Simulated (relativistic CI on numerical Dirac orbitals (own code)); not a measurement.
Radial Dirac CI calculation of Fr II.

Command:

```sh
python run_levels.py task.json out
```

Input:

```
atom Fr  Z=87  charge=1  electrons=86
nucleus A=223  rms_radius_fm=5.6951
hamiltonian dirac-coulomb  breit=off  qed=on  c_scale=10
orbitals kli  potential=per-configuration
slater_scale 1
correlation none
mixing on
grid step=0.0125 r_max=129.7
scf mixing=0.4 start=green max_iterations=30 tolerance=2e-08 node_fill=0.05
configurations
  [Xe] 4f14 5d10 6s2 6p6
end
```

Output:

```
SCF 1: [Xe] 4f14 5d10 6s2 6p6
 iter      energy (Ha)   residual   last orbital (Ha)
    1    -22480.322672   1.64e+00     -1.03076
    2    -22488.840695   3.88e-01     -0.77200
    3    -22489.441753   1.48e-01     -0.74784
    4    -22489.482784   2.73e-02     -0.79939
    5    -22489.482884   2.49e-02     -0.79853
    6    -22489.482121   3.14e-03     -0.78682
    7    -22489.482361   1.39e-03     -0.78771
    8    -22489.482510   1.48e-04     -0.78822
    9    -22489.482526   6.31e-06     -0.78831
   10    -22489.482525   5.68e-07     -0.78830
   11    -22489.482525   3.44e-08     -0.78830
   12    -22489.482525   1.31e-09     -0.78830
orbital energies (Ha): 5s -6.8243  5p1/2 -5.2843  5p3/2 -5.2749  5d3/2 -2.6627  5d5/2 -2.6609  6s -1.1598  6p1/2 -0.7895  6p3/2 -0.7883
configuration averages (Ha): Dirac-Coulomb, Breit, QED
  6p6                         -22489.482525    0.000000    8.613674
levels: no., configuration, term, J, E (cm-1), weight
   1 6p6                    1S   0                0.0  1.00
lowest total energy -22480.868851 Ha
end: converged
```

Against the reference input this run has: Breit term off, iteration limit 30, speed of light × 10. The reference run ends at -24255.822081 Ha with Breit and QED terms. With a changed speed of light or nuclear radius the levels are not those of the real ion, and the QED model is not rescaled.
